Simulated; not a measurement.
Reactions of B2BrH3, SMILES `BBBr`.

Gas-phase electronic energies from the program, PBE0-D4/def2-TZVP geometries. CBS: MP2 limit from def2 TZ/QZ plus the TZ coupled-cluster correction, frozen cores. This one scheme is used for every species. Functionals use def2-TZVPP. B3LYP here is the variant with VWN-RPA as its local correlation; programs differ in this. Elements past krypton have def2 core potentials. For Br, I, In, Sn outer-core shells are correlated without core-valence functions, which leaves a few kJ/mol of doubt a bond. Scalar relativity is left out up to krypton. One conformer a species, not always the lowest.

| reaction | ωB97X-V (kJ/mol) | r2SCAN-D4 (kJ/mol) | B3LYP-D4 (kJ/mol) | HF/CBS(def2) (kJ/mol) | CCSD(T)/CBS(def2) (kJ/mol) |
| --- | --- | --- | --- | --- | --- |
| `BBBr` + `BO` → `BOB` + `BBr` | -112 | -104 | -112 | -135 | -115 |
| `BBBr` + `NCOCO` → `NBBr` + `BCOCO` | -208 | -212 | -212 | -207 | -210 |
| `BBBr` + `Cl[SiH](Cl)Cl` → `B[Si](Cl)(Cl)Cl` + `BBr` | 12 | 17 | 12 | 13 | 11 |
| `BBBr` + `CCN[SiH2]Cl` → `BN(CC)[SiH2]Cl` + `BBr` | -138 | -135 | -140 | -134 | -144 |
| `BBBr` + `[CH3][In]([NH2])[OH]` → `BBC` + `[NH2][In]([OH])[Br]` | -71 | -71 | -70 | -90 | -61 |
| `BBBr` + `[CH3][Sn]([OH])([OH])[OH]` → `BB(O)Br` + `[CH3][SnH]([OH])[OH]` | -98 | -102 | -102 | -99 | -94 |
| `BBBr` + `Cl[SiH2]I` → `Cl[SiH2]BBr` + `BI` | 23 | 24 | 24 | 29 | 19 |

Largest T1 diagnostic: 0.015, for `[CH3][In]([NH2])[OH]`.

Wall times of runs on species here: PBE0-D4/def2-TZVP vibrational analysis (17 runs), 7.5 s to 6.7 min each. They ran on 2 to 4 threads of various AMD EPYC, Arm Neoverse and Intel Xeon processors (where recorded), plus one NVIDIA H100 GPU for one of the runs. Some shared hosts and GPUs; development build.
